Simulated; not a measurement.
The numbers below are computed, except where a source is named.
Correlation energies from several functionals, in hartree. Species: Al3+ [Ne]; Ca17+ [He] 2s1; Te+ [Kr] 4d10 5s2 5p3; Cs [Xe] 6s1. Code: a radial shooting solver on a logarithmic mesh with Libxc functionals. Model: non-relativistic Kohn-Sham, PBE, spin-polarised, spherical densities, point nucleus. Every spin shell is full or empty, so the densities are truly spherical. Functionals are evaluated on that one density, not self-consistently.

functional      Al3+      Ca17+      Te+       Cs
PW92        -0.84882   -0.29395  -4.8962  -5.2580
PZ          -0.84595   -0.29381  -4.8929  -5.2586
Wigner      -0.53211   -0.11825  -2.6612  -2.9019
PBEsol      -0.45091  -0.077381  -3.0943  -3.3409
AM05        -0.76592   -0.25745  -4.5662  -4.9044
OP (B88)    -0.42416  -0.087836  -2.5025  -2.6994
revTPSS     -0.39520  -0.059137  -2.7679  -2.9918
r2SCAN      -0.37547  -0.061361  -2.7478  -2.9715
B95         -0.45319   -0.10512  -3.3360  -3.6134
Tao-Mo      -0.34649  -0.041487  -2.6420  -2.8573

Cost: 4 timed runs behind this took 0.07 to 0.26 s of wall time each, on one thread (processor not recorded).
